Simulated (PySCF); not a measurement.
Cl4Ge, triplet, at a GFN2-xTB geometry (a higher spin typed on purpose: for a closed-shell molecule this is an excited state); TPSS/6-31G in PySCF.

Starting point, a job that works:

Input for PySCF:
```python
from pyscf import gto, scf, dft

mol = gto.Mole()
mol.atom = '''
    Cl   -0.62004284   -1.43901339   -1.90339628
    Ge   -0.09157131   -0.50732928    0.07201132
    Cl    2.09463136   -0.43724732    0.09686443
    Cl   -0.59908042    1.75098242   -0.43835642
    Cl   -0.70313857    1.08025107    2.10933753
'''
mol.basis = '6-31g'
mol.spin = 2
mol.verbose = 4
mol.build()

mf = dft.UKS(mol)
mf.xc = 'tpss'
mf.kernel()
```

It converges to -3917.41553 Eh.

Edit:
```diff
 mf = dft.UKS(mol)
-mf.xc = 'tpss'
+mf.xc = ',tpss'
 mf.kernel()
```

### Question
What happens when this is run?

### Answer
A comma was put ahead of the name, which keeps the correlation part alone. The run ends without an error, but with the wrong result: -3731.75601 Eh against -3917.41553 Eh for the correct input (185.66 Eh). Signs: functional in use ,tpss in place of tpss.

Edit:
```diff
 mf = dft.UKS(mol)
-mf.xc = 'tpss'
+mf.xc = 'tpss,lyp'
 mf.kernel()
```

### Question
What happens when this is run?

### Answer
The correlation part of another functional was typed. The run ends without an error, but with the wrong result: -3917.57646 Eh against -3917.41553 Eh for the correct input (-101.0 kcal/mol). Signs: functional in use tpss,lyp in place of tpss.
